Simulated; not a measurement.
Reactions of `C[O][GeH2][CH2][Si](C)(C)C`.

Calculated with an electronic-structure code (gas phase, PBE0-D4/def2-TZVP geometries, no zero-point term in ΔE). CBS: MP2 limit from def2 TZ/QZ plus the TZ coupled-cluster correction, frozen cores. This one scheme is used for every species. def2 core potentials past Kr. For Ge, I, Se outer-core shells are correlated without core-valence functions, which leaves a few kJ/mol of doubt a bond. Scalar relativity is left out up to krypton. Each species was taken in one conformer, which may not be the lowest.

```csv
reaction,CCSD/CBS(def2) (kJ/mol),CCSD(T)/CBS(def2) (kJ/mol)
`C[O][GeH2][CH2][Si](C)(C)C` + `BCl` → `C[Si](C)(C)CBCl` + `C[O][GeH3]`,-24,-23
`C[O][GeH2][CH2][Si](C)(C)C` + H₂ → `C[O][GeH3]` + `C[Si](C)(C)C`,-17,-10
`C[O][GeH2][CH2][Si](C)(C)C` + `OBF` → `C[Si](C)(C)OBF` + `C[O][GeH2][CH3]`,-103,-98
`C[O][GeH2][CH2][Si](C)(C)C` + HCl → `C[O][GeH2][Cl]` + `C[Si](C)(C)C`,-71,-67
`C[O][GeH2][CH2][Si](C)(C)C` + H₂O → `C[Si](C)(C)O` + `C[O][GeH2][CH3]`,-93,-88
`C[O][GeH2][CH2][Si](C)(C)C` + HI → `C[O][GeH2][I]` + `C[Si](C)(C)C`,-81,-77
`C[O][GeH2][CH2][Si](C)(C)C` + NH₃ → `C[Si](C)(C)N` + `C[O][GeH2][CH3]`,-45,-41
`C[O][GeH2][CH2][Si](C)(C)C` + H₂Se → `C[O][GeH2][SeH]` + `C[Si](C)(C)C`,-64,-62
`C[O][GeH2][CH2][Si](C)(C)C` + `C[Si](F)(F)I` → `C[O][GeH2][I]` + `C[Si](C)(C)C[Si](C)(F)F`,-16,-14
`C[O][GeH2][CH2][Si](C)(C)C` + H₂ → `C[O][GeH2][CH3]` + `C[SiH](C)C`,-15,-7
```

Largest T1 diagnostic: 0.013, for `OBF`.

Wall-clock times of runs on species here: PBE0-D4/def2-TZVP vibrational analysis (16 runs), 0.15 s to 6.6 min each. They ran on 2 to 8 threads of various AMD EPYC, Arm Neoverse and Intel Xeon processors (where recorded), plus one NVIDIA H100 GPU for one of the runs. Some shared hosts and GPUs; development build.
